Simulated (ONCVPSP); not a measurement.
**How hard is this americium (Am) ONCV potential?**

Am (Z = 95), optimised norm-conserving Vanderbilt (ONCV), made with ONCVPSP 4.0.1 (LDA (Perdew-Wang 92), scalar-relativistic). Core [Xe] 4f14 5d10 5f7, reference 6s2 6p6 6d1 7s1. Waves: 6s+7s: rc 1.95 bohr, ncon 3, nbas 8, qcut 4.7 1/bohr, 3 projectors, debl 2.7 Ha; 6p: rc 2.35 bohr, ncon 3, nbas 6, qcut 7 1/bohr, 2 projectors, debl 1.2 Ha; 6d: rc 3.85 bohr, ncon 4, nbas 9, qcut 4.5 1/bohr, 3 projectors, debl 1.9 Ha. Local part: polynomial inside 1.65 bohr (lpopt 5, dvloc0 0 Ha). Core correction: Teter function fitted to the true core (icmod 2), fcfact 0.25.

Task: For each optimised wave give the share of its norm inside rc, the residual kinetic energy above qcut (Ha) and the cutoffs (Ha) for errors of 10, 1, 0.1 and 0.01 mHa per electron.

Result:

```csv
wave,norm inside rc,residual KE,10 mHa,1 mHa,0.1 mHa,0.01 mHa
6s,0.895,2.7e-04,7.0,9.5,27.8,74.0
7s,0.042,1.2e-04,4.7,8.7,11.7,31.4
s projector 3,0.157,2.9e-03,9.9,12.1,29.1,62.2
6p,0.851,6.5e-08,8.5,12.8,15.7,18.1
p projector 2,0.144,2.2e-08,7.8,13.0,16.2,18.8
6d,0.596,1.7e-09,3.3,4.9,6.2,7.2
d projector 2,0.255,8.7e-07,5.1,6.6,7.6,8.7
d projector 3,0.198,5.9e-05,6.1,8.2,9.8,14.0
```

The occupied waves need 13 Ha and 28 Ha for 1 and 0.1 mHa. 2 of 4 tests not solved or not reliable.

Cost: the ONCVPSP run behind this took 4.7 s of wall time on one thread (processor not recorded).
